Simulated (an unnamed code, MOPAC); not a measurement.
Si11Sn3H20 nanodot, form with Sn on one chosen set of sites, neutral singlet in the gas phase. In the def2 sets core potentials replace the inner electrons of Sn.

Z-matrix (Å, degrees):
```
Si
H 1 1.5138
Si 1 2.3544 2 108.38
H 3 1.5118 1 108.51 2 -58.55
Si 3 2.3538 4 110.16 1 -120.27
H 5 1.5092 3 109.80 4 -60.88
H 5 1.5095 6 108.20 3 -120.32
Si 1 2.3544 2 108.38 3 120.67
H 8 1.5118 1 108.51 2 58.55
Si 8 2.3538 9 110.16 1 120.27
H 10 1.5092 8 109.80 9 60.88
H 10 1.5095 11 108.20 8 120.32
Si 5 2.3572 6 109.79 7 -118.65
H 13 1.5124 5 108.23 6 61.04
Si 13 2.3583 14 107.65 10 -121.02
H 15 1.5097 13 108.70 14 58.65
H 15 1.5097 16 107.97 13 117.76
Si 15 2.3511 16 110.09 17 120.21
H 18 1.5115 15 110.39 16 -59.46
Sn 18 2.5898 19 110.35 15 121.73
H 20 1.7361 18 111.00 19 -59.47
Sn 18 2.5898 19 110.35 15 -121.73
H 22 1.7361 18 111.00 19 59.47
Si 20 2.5921 21 110.58 3 121.74
H 24 1.5091 20 109.00 21 -57.28
H 24 1.5097 25 107.96 20 -119.03
Si 24 2.3533 25 109.09 26 -119.97
H 27 1.5133 24 108.73 25 58.14
Si 27 2.3533 28 108.73 24 -121.75
H 29 1.5091 27 109.09 28 -58.14
H 29 1.5097 30 107.96 27 -119.96
Sn 1 2.5941 2 109.63 3 -119.67
H 32 1.7328 1 110.14 2 59.67
H 32 1.7328 33 108.26 27 -119.54
```
Charge 0, spin multiplicity 1.

All levels are single points at this geometry (PBE-D3(BJ)/def2-SVP); Pople sets use spherical d functions. Orbital energies aren't observables, and empty levels follow the basis.

```csv
level,HOMO (eV),LUMO (eV),gap (eV),dipole (D),"vertical IE, Delta-SCF (eV)"
PBE-D3(BJ)/def2-SVP in the unnamed code,-6.17,-1.93,4.23,0.31,7.77
PBE0-D3(BJ)/def2-SVP in the unnamed code,-7.12,-1.26,5.86,0.33,8.24
AM1 in MOPAC,-10.81,-3.39,7.42,1.74,–
PM3 in MOPAC,-8.44,-1.90,6.55,0.83,–
PM6 in MOPAC,-8.61,-1.76,6.85,0.26,–
PM7 in MOPAC,-9.38,-0.62,8.75,1.93,–
```

The unnamed code is a program for electronic structure.
